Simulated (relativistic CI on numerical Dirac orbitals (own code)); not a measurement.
One change at a time: Md LXVIII

Base calculation: Dirac-Coulomb-Breit CI, KLI orbitals optimised for each configuration, model QED (radiative potential, 1s self-energy scaled to tabulated hydrogen-like ionisation energies), unscaled Slater integrals.

CI space (outside the closed core [Ar] 3d10): 4s²4p⁴, 4s²4p³4d, 4s4p⁵, 4p⁶, 4s²4p³4f, 4s4p⁴4d, 4s4p⁴4f, 4s²4p²4d4f, 4s4p³4d², 4p⁵4d, 4p⁵4f, 4s4p³4f², 4s²4p³5s, 4p⁴4d4f, 4s²4p²4f5s, 4s²4p³5p, 4s4p³4d5s, 4p⁵5s, 4s²4p³5d, 4s4p⁴5s, 4s²4p³5f, 4s²4p³5g, 4s4p⁴5p, 4p⁴4f5s, 4s4p⁴5d, 4s²4p³6s, 4s4p⁴5f, 4s²4p²4d², 4s²4p4d³, 4s²4p4d²4f, 4s4p²4d³, 4s4p²4d²4f, 4s²4p4d²5s, 4s²4p²4f², 4s²4p4d4f², 4s²4p4f³, 4s4p²4d4f², 4s4p²4f³, 4s²4p4f²5s, 4s²4p²5s², 4s²4p4d5s², 4s²4p4f5s², 4s4p²4d5s², 4s4p²4f5s². Double excitations out of closed p, d and f shells are left out; levels of such configurations are missing from the list, as are those of other unlisted configurations, and high levels can miss mixing partners. These lack a partner that the ground configuration has and come out too high: 4s²4p³5p, 4s²4p³5d, 4s4p⁴5s, 4s²4p³5f, 4s²4p³5g.

Variants: (1) configuration mixing switched off. Shifts of the energy above 4s²4p⁴ ³P2, in eV, for the lowest level and the first level of each name with at least 55 % of one term (blank where a level changes its place among those of its configuration and J or its character, or is not in the variant):

```
        Level     Base    Δ(1)
   4s²4p⁴ ³P2    0.000   0.000
   4s²4p⁴ ¹S0   14.117  +0.708
4s²4p³4d ³P°0  258.526  -0.151
   4s²4p⁴ ³P1  512.302  +1.159
   4s²4p⁴ ¹D2  518.695  +1.708
4s²4p²4d² ³P0  530.334  -2.310
 4s²4p³4f ³D1  658.596  -0.865
   4s4p⁵ ³P°2  695.917  +8.046
4s²4p³4d ³G°5  870.459  +0.742
```

At this charge energies of transitions that change n are usually good to better than 1 %, and those within a shell (Δn = 0) to a few per cent.

Ionisation energy from the two ground configurations alone: base 4889.56 eV. The NIST ASD value (theoretical) is 4890 eV.

LS names give the leading component of a level, which can be under half, so a name can repeat, a term be missing and a line seem to break the LS rules.

Of two timed runs behind this, the shorter needed 27 s of wall time and the longer 28 s, on one thread of Arm Neoverse V2. The hosts were shared with other jobs.
